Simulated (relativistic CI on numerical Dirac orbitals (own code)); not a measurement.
## Electric-dipole transitions in Cn LXVII

Calculated at this level of theory: Dirac-Coulomb-Breit CI, orbitals from a KLI potential per configuration, model QED, unscaled Slater integrals (own radial code, finite nucleus).

CI space (outside the closed core [Ar] 3d10): 4s2.4p6.4d10, 4s2.4p6.4d9.4f, 4s2.4p5.4d10.4f, 4s.4p6.4d10.4f, 4s2.4p6.4d9.5s, 4s2.4p6.4d9.5p, 4s2.4p6.4d9.5d, 4s2.4p5.4d10.5s, 4s2.4p6.4d9.5f, 4s2.4p5.4d10.5p, 4s2.4p6.4d9.5g, 4s2.4p6.4d9.6s, 4s2.4p5.4d10.5d, 4s2.4p6.4d9.6p, 4s.4p6.4d10.5s, 4s2.4p5.4d10.5f, 4s2.4p6.4d9.6d, 4p6.4d10.4f2, 4p6.4d9.4f3, 4p5.4d10.4f3, 4p6.4d9.4f2.5s, 4p6.4d9.4f2.5p, 4p6.4d9.4f2.5d. Double excitations out of closed p, d and f shells are left out; levels of such configurations are missing from the list, as are those of other unlisted configurations, and high levels can miss mixing partners. These lack a partner that the ground configuration has and come out too high: 4s2.4p5.4d10.5s, 4s2.4p6.4d9.5f, 4s2.4p5.4d10.5p, 4s2.4p6.4d9.5g, 4s2.4p6.4d9.6s.

| λ vac (Å) | Lower | Upper | A (s⁻¹) | E lower (eV) | E upper (eV) |
| --- | --- | --- | --- | --- | --- |
| 5.4261 | 4s2.4p6.4d10 1S_0 [1] | 4s2.4p6.4d9.5f 1P°_1 [93] | 1.44e+14 | 0.00 | 2284.94 |
| 5.7521 | 4s2.4p6.4d10 1S_0 [1] | 4s2.4p6.4d9.5f 1P°_1 [84] | 2.09e+14 | 0.00 | 2155.45 |
| 6.4317 | 4s2.4p6.4d9.4f 3P°_1 [3] | 4s2.4p6.4d9.5g 3D_2 [101] | 6.74e+13 | 383.77 | 2311.48 |
| 6.4364 | 4s2.4p6.4d9.4f 3H°_4 [14] | 4s2.4p6.4d9.5g 3I_5 [119] | 1.34e+14 | 536.68 | 2462.99 |
| 6.4390 | 4s2.4p6.4d9.4f 3F°_2 [15] | 4s2.4p6.4d9.5g 1F_3 [121] | 9.00e+13 | 541.03 | 2466.56 |
| 6.4408 | 4s2.4p6.4d9.4f 3D°_2 [5] | 4s2.4p6.4d9.5g 3F_3 [103] | 7.90e+13 | 391.22 | 2316.20 |
| 6.4453 | 4s2.4p6.4d9.4f 3H°_5 [4] | 4s2.4p6.4d9.5g 3I_6 [102] | 1.33e+14 | 389.08 | 2312.71 |
| 6.4499 | 4s2.4p6.4d9.4f 3F°_3 [6] | 4s2.4p6.4d9.5g 3G_4 [105] | 9.37e+13 | 396.12 | 2318.39 |
| 6.4515 | 4s2.4p6.4d9.4f 3G°_4 [7] | 4s2.4p6.4d9.5g 3H_5 [106] | 1.14e+14 | 397.03 | 2318.83 |
| 6.4553 | 4s2.4p6.4d9.4f 3G°_3 [16] | 4s2.4p6.4d9.5g 3H_4 [123] | 1.18e+14 | 550.30 | 2470.96 |
| 6.4566 | 4s2.4p6.4d9.4f 3D°_2 [5] | 4s2.4p6.4d9.5g 3D_2 [101] | 5.52e+13 | 391.22 | 2311.48 |
| 6.4572 | 4s2.4p6.4d9.4f 3F°_3 [6] | 4s2.4p6.4d9.5g 3F_3 [103] | 4.88e+13 | 396.12 | 2316.20 |
| 6.5641 | 4s2.4p6.4d9.4f 3P°_2 [17] | 4s2.4p6.4d9.5g 3F_3 [122] | 1.09e+14 | 580.86 | 2469.68 |
| 6.5724 | 4s2.4p6.4d9.4f 1D°_2 [9] | 4s2.4p6.4d9.5g 1F_3 [107] | 1.02e+14 | 434.90 | 2321.32 |
| 6.5759 | 4s2.4p6.4d9.4f 3H°_6 [8] | 4s2.4p6.4d9.5g 3I_7 [104] | 1.35e+14 | 432.67 | 2318.11 |
| 6.5776 | 4s2.4p6.4d9.4f 3H°_5 [18] | 4s2.4p6.4d9.5g 3I_6 [124] | 1.35e+14 | 586.58 | 2471.54 |
| 6.5817 | 4s2.4p6.4d9.4f 3F°_3 [20] | 4s2.4p6.4d9.5g 3F_4 [126] | 1.19e+14 | 592.12 | 2475.89 |
| 6.5848 | 4s2.4p6.4d9.4f 3F°_4 [10] | 4s2.4p6.4d9.5g 3G_5 [108] | 1.13e+14 | 442.21 | 2325.10 |
| 6.5849 | 4s2.4p6.4d9.4f 3G°_4 [21] | 4s2.4p6.4d9.5g 3H_5 [127] | 1.25e+14 | 594.06 | 2476.91 |
| 6.5910 | 4s2.4p6.4d9.4f 3G°_5 [11] | 4s2.4p6.4d9.5g 3H_6 [109] | 1.21e+14 | 445.30 | 2326.41 |
| 6.5934 | 4s2.4p6.4d9.4f 3D°_3 [12] | 4s2.4p6.4d9.5g 1G_4 [110] | 1.05e+14 | 446.53 | 2326.95 |
| 6.6436 | 4s2.4p6.4d9.4f 3D°_1 [13] | 4s2.4p6.4d9.5g 1D_2 [111] | 9.14e+13 | 466.39 | 2332.61 |
| 10.049 | 4s2.4p6.4d9.4f 3H°_5 [18] | 4s2.4p5.4d10.4f 3G_4 [47] | 3.87e+13 | 586.58 | 1820.42 |
| 10.058 | 4s2.4p6.4d9.4f 3H°_4 [14] | 4s2.4p5.4d10.4f 3G_3 [44] | 4.05e+13 | 536.68 | 1769.34 |
| 11.159 | 4s2.4p5.4d10.4f 3G_5 [26] | 4s.4p6.4d10.4f 3F°_4 [69] | 2.92e+13 | 947.11 | 2058.16 |
| 20.979 | 4s2.4p6.4d10 1S_0 [1] | 4s2.4p6.4d9.4f 1P°_1 [19] | 1.42e+13 | 0.00 | 591.00 |
| 23.346 | 4s2.4p6.4d9.5p 3F°_3 [33] | 4s2.4p6.4d9.5d 3G_4 [54] | 7.68e+12 | 1349.17 | 1880.25 |
| 24.085 | 4s2.4p6.4d9.4f 3H°_5 [4] | 4s2.4p5.4d10.4f 3G_4 [23] | 4.14e+12 | 389.08 | 903.85 |
| 24.101 | 4s2.4p6.4d9.4f 3H°_6 [8] | 4s2.4p5.4d10.4f 3G_5 [26] | 4.00e+12 | 432.67 | 947.11 |
| 24.178 | 4s2.4p6.4d9.4f 3G°_4 [7] | 4s2.4p5.4d10.4f 3F_3 [25] | 3.26e+12 | 397.03 | 909.82 |

Terms are leading LS components. Brackets give the number of a level in order of energy, since labels repeat. The list gives strong lines, with weight on those to low levels, without lines whose two gauges differ by over a factor of 2.5, among the lowest 400 of 2658 levels, so that lines to higher ones, which can be the strongest, are missing. Levels whose partners in the same complex of configurations lie outside the list can be far off, and so can their lines. Rates are taken at the computed energies, electric ones in the length gauge.

At this charge energies of transitions that change n are usually good to better than 1 %, and those within a shell (Δn = 0) to a few per cent.

LS names give the leading component of a level, which can be under half, so a name can repeat, a term be missing and a line seem to break the LS rules.

The calculation behind this needed 4.3 s on one thread of Intel Xeon Platinum 8375C (Ice Lake). The host was shared with other jobs, which can slow a run.
